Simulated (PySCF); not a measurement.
C4H6O, SMILES `C=CC(C)=O` (C–C–C–O torsion 0°), neutral singlet in the gas phase. 

Cartesian coordinates (Å):
```xyz
11

C      1.9424    -0.6205    -0.0333
C      0.6210    -0.5631     0.0953
C     -0.1798     0.5389    -0.5160
C     -1.6719     0.4738    -0.2943
O      0.3366     1.4324    -1.1525
H      2.5256    -1.4178     0.4081
H      2.4659     0.1450    -0.5931
H      0.0813    -1.3214     0.6520
H     -2.0688    -0.4640    -0.6928
H     -2.1607     1.3164    -0.7768
H     -1.8916     0.4803     0.7769
```
Charge 0, multiplicity 1.

All levels are single points at this geometry (B3LYP-D3(BJ)/def2-TZVP); Pople sets use spherical d functions. Orbital energies aren't observables, and empty levels follow the basis.

| level | HOMO (eV) | LUMO (eV) | gap (eV) | dipole (D) | vertical IE, Delta-SCF (eV) |
|---|---|---|---|---|---|
| PBE-D3(BJ)/def2-TZVP in PySCF | -5.71 | -2.68 | 3.03 | 2.69 | 9.34 |
| TPSSh-D3(BJ)/def2-TZVP in PySCF | -6.42 | -2.12 | 4.31 | 2.75 | 9.31 |
| B3LYP/6-311+G** in PySCF | -7.14 | -1.97 | 5.17 | 2.93 | – |
| B3LYP/6-31G* in PySCF | -6.71 | -1.42 | 5.28 | 2.65 | 9.32 |
| HF/3-21G in PySCF | -10.49 | 2.86 | 13.35 | 2.92 | – |
| HF/6-31G* in PySCF | -10.45 | 2.80 | 13.25 | 3.05 | – |
